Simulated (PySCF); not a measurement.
These 3 structures share the formula C4H11As. The calculation used PBE0-D3(BJ)/def2-SVP geometry optimisation, gas phase (PySCF 2.14.0). One conformer each; no zero-point energy, no entropy. No frequencies were run at this level. Point groups hold within 0.08 Å.

Task: Rank from lowest to highest electronic energy at this level (kJ/mol).
A. `[CH3:1][CH2:2][CH2:3][AsH:4][CH3:5]` with C1–C2–C3–As4 64°, C2–C3–As4–C5 179°
B. `[CH3:1][CH2:2][C@H:3]([CH3:4])[AsH2:5]` with C1–C2–C3–C4 -63°, C2–C3–As5–H -45° and 47°
C. `CC(C)(C)[AsH2]`

Result: A (0.0), C (0.4), B (6.4).

Neighbours about 10 kJ/mol apart or less (CCC[AsH]C and CC(C)(C)[AsH2]; CC(C)(C)[AsH2] and CC[C@H](C)[AsH2]) can change places with a better method, another conformer or zero-point energy.

```
          SMILES       E (Eh)  E rel (kJ/mol)  dipole (D)  point group     A, B, C (MHz)
       CCC[AsH]C  -2394.07053             0.0        1.10           C1  7111, 1605, 1452
  CC(C)(C)[AsH2]  -2394.07038             0.4        1.12      near Cs  4386, 1974, 1971
CC[C@H](C)[AsH2]  -2394.06810             6.4        1.19           C1  6163, 1489, 1273
```

Task: How do the relative energies change in single points at CAM-B3LYP/def2-SVPD (no added dispersion term) on the same geometries?

Result: 
```csv
SMILES,PBE0-D3(BJ)/def2-SVP (kJ/mol),CAM-B3LYP/def2-SVPD (kJ/mol),shift
CCC[AsH]C,0.0,0.0,0.0
CC(C)(C)[AsH2],0.4,0.6,+0.2
CC[C@H](C)[AsH2],6.4,5.4,-1.0
```

Each column counts from its own lowest isomer. The order is unchanged; the largest shift is 1.0 kJ/mol.

Task: As an exercise, what shares would exp(−E/RT) give at 500 K from these electronic energies alone (no entropy, no degeneracies)?

Result: RT = 4.157 kJ/mol: CCC[AsH]C 47.0 %, CC(C)(C)[AsH2] 42.9 %, CC[C@H](C)[AsH2] 10.2 %.

Wall-clock times with 16 atoms in the input: PBE0-D3(BJ)/def2-SVP geometry optimisation (3 runs), 38 to 52 s each; TDDFT CAM-B3LYP/def2-SVPD (3 runs), 71 to 83 s each. They ran on one thread of Arm Neoverse V1 (where recorded). This isn't a like-for-like benchmark. Some hosts were shared with other jobs.
